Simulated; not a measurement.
Computed with an electronic-structure code on PBE0-D4/def2-TZVP structures; ΔE is electronic, products minus reactants. CCSD(T)/CBS is the MP2 limit (def2-TZVPP, def2-QZVPP) plus CCSD(T) − MP2 in def2-TZVPP, frozen cores. This one scheme is used for every species. Functionals use def2-TZVPP. B3LYP here is the variant with VWN-RPA as its local correlation; programs differ in this. For Ge outer-core shells are correlated without core-valence functions, which leaves a few kJ/mol of doubt a bond. Scalar relativity is left out up to krypton. Each species was taken in one conformer, which may not be the lowest.

`[CH3][AlH][GeH2][CH3]` + `BO` → `B[O][AlH][CH3]` + `[CH3][GeH3]`  (cleavage of the Al–Ge bond)

`[CH3][AlH][GeH2][CH3]`:

Cartesian coordinates in Å:
```
C -1.398 -1.795 0.701
Al -0.120 -1.471 -0.742
Ge 1.048 0.716 -0.894
C 0.544 2.004 0.508
H -1.837 -2.795 0.673
H -0.919 -1.662 1.677
H -2.214 -1.065 0.662
H 0.183 -2.597 -1.828
H 0.790 1.387 -2.266
H 2.584 0.525 -0.828
H 0.768 1.596 1.495
H -0.524 2.219 0.458
H 1.095 2.937 0.383
```

`BO`:

Cartesian coordinates in Å:
```
B 0.349 0.122 0.202
O -0.443 -0.111 -0.864
H 1.438 0.564 -0.021
H -0.039 -0.110 1.315
H -1.305 -0.465 -0.631
```

`B[O][AlH][CH3]`:

Cartesian coordinates in Å:
```
B -1.935 1.139 -0.900
O -1.103 0.414 -0.157
Al -0.046 -0.507 0.789
C 1.807 -0.669 0.241
H -2.067 2.315 -0.673
H -2.548 0.613 -1.795
H -0.681 -1.172 2.074
H 2.013 -0.139 -0.692
H 2.082 -1.720 0.102
H 2.477 -0.273 1.011
```

`[CH3][GeH3]`:

Cartesian coordinates in Å:
```
C -0.222 0.442 -0.910
Ge 0.196 -0.391 0.806
H -1.301 0.540 -1.031
H 0.226 1.435 -0.967
H 0.167 -0.163 -1.730
H -0.356 0.459 1.964
H 1.719 -0.526 0.981
H -0.431 -1.795 0.887
```

```
             level  ΔE (kJ/mol)
          B3LYP-D4       -125.4
SCS-MP2/def2-QZVPP       -131.1
     MP2/CBS(def2)       -126.3
    CCSD/CBS(def2)       -124.0
```

Task: What does CCSD(T)/CBS give? (An estimate is asked.)

Result: Computed: -120.9 kJ/mol. The listed levels differ from it by -4.5, -10.2, -5.4, -3.1 kJ/mol.

Largest T1 diagnostic among the species: 0.014.

In def2-TZVPP, CCSD(T) changes the Hartree–Fock value by +23.2 kJ/mol (the triples alone add +3.0 kJ/mol) and MP2 changes it by +17.8 kJ/mol. From PBE to PBE0 (25 % exact exchange), in def2-TZVPP and without D4, ΔE moves by −4.9 kJ/mol.

CCSD(T)/CBS has its own doubt, a few kJ/mol and more with outer-core shells, so smaller differences from it don't rank the levels.

Wall times of runs on species here (5 to 13 atoms): PBE0-D4/def2-TZVPP single point (4 runs), 0.65 to 3.9 s each on 2 to 4 threads; B3LYP-D4/def2-TZVPP single point (4 runs), 0.85 to 6.5 s each on 2 to 4 threads; PBE0-D4/def2-TZVP relaxation (4 runs), 3.9 s to 1.7 min each on 2 to 4 threads; CCSD(T)/def2-QZVPP single point, 37 s on 2 threads; CCSD(T)/def2-TZVPP single point (4 runs), 2.5 s to 4.2 min each on 2 to 4 threads; PBE0-D4/def2-TZVP vibrational analysis (3 runs), 13 s to 2.2 min each on 2 threads. The processor was Arm Neoverse V1 (where recorded). Some hosts were shared, so the times are rough. The program was a development build.
